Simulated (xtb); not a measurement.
xtb input (GFN2-xTB):

```bash
xtb mol.xyz --gfn 2 --ohess tight --chrg 0 --uhf 1
```
mol.xyz:
```
22

C     -2.04239365    -1.32020227     0.04632883
C     -1.07296168    -0.40634005     0.89461711
C     -0.06885616     0.47432372     0.09390295
C      0.74776886     1.25240364     1.12520871
C     -0.81731449     1.47345217    -0.75414337
C      0.81261687    -0.39728071    -0.87788709
C      1.67677053    -1.48695725    -0.19397689
H     -2.68423549    -0.71262165    -0.66623082
H     -1.45987573    -2.04576661    -0.53356239
H     -1.73991657     0.22758223     1.52416554
H     -0.53133398    -1.06864148     1.59982713
H      0.13853532     1.89858401     1.66132080
H      1.53330972     1.87519790     0.61385105
H      1.26960972     0.59025185     1.79018173
H     -0.17527550     2.19877725    -1.24604372
H     -1.42417774     0.98884498    -1.59306716
H     -1.54900366     2.04941614    -0.15596584
H      0.23727245    -0.81855128    -1.64055885
H      1.51862631     0.31431976    -1.41250705
H      2.34196260    -1.04047543     0.50834450
H      1.04827047    -2.24649544     0.22808817
H      2.23072451    -1.93292807    -0.94215602
```

End of the output:

```
       7    266.83    -0.48200 ( 99.88%)    -0.56038 (  0.12%)    -0.48209
       8    289.75    -0.43990 ( 99.91%)    -0.53598 (  0.09%)    -0.43998
   ------------------------------------------------------------------------

   temp. (K)  partition function   enthalpy   heat capacity  entropy
                                   cal/mol     cal/K/mol   cal/K/mol   J/K/mol
 298.15  VIB   323.                 4471.135     30.339     26.262
         ROT  0.258E+06              888.752      2.981     27.743
         INT  0.833E+08             5359.888     33.320     54.006
         TR   0.956E+27             1481.254      4.968     39.676
         TOT                        6841.1415    38.2878    93.6818   391.9648

       T/K    H(0)-H(T)+PV         H(T)/Eh          T*S/Eh         G(T)/Eh
   ------------------------------------------------------------------------
    298.15    0.109021E-01    0.210436E+00    0.445113E-01    0.165924E+00
Note: The following floating-point exceptions are signalling: IEEE_UNDERFLOW_FLAG IEEE_DENORMAL
normal termination of xtb
   ------------------------------------------------------------------------

         :::::::::::::::::::::::::::::::::::::::::::::::::::::
         ::                  THERMODYNAMIC                  ::
         :::::::::::::::::::::::::::::::::::::::::::::::::::::
         :: total free energy         -22.394825727667 Eh   ::
         ::.................................................::
         :: total energy              -22.560750055658 Eh   ::
         :: zero point energy           0.199533539588 Eh   ::
         :: G(RRHO) w/o ZPVE           -0.033609211597 Eh   ::
         :: G(RRHO) contrib.            0.165924327991 Eh   ::
         :::::::::::::::::::::::::::::::::::::::::::::::::::::

optimized geometry written to: xtbopt.xyz

           -------------------------------------------------
          | TOTAL ENERGY              -22.560750055658 Eh   |
          | TOTAL ENTHALPY            -22.350314463096 Eh   |
          | TOTAL FREE ENERGY         -22.394825727667 Eh   |
          | GRADIENT NORM               0.000213544717 Eh/α |
          | HOMO-LUMO GAP              10.008782667532 eV   |
           -------------------------------------------------

------------------------------------------------------------------------
------------------------------------------------------------------------
 total:
 SCF:
 ANC optimizer:
 analytical hessian:
```
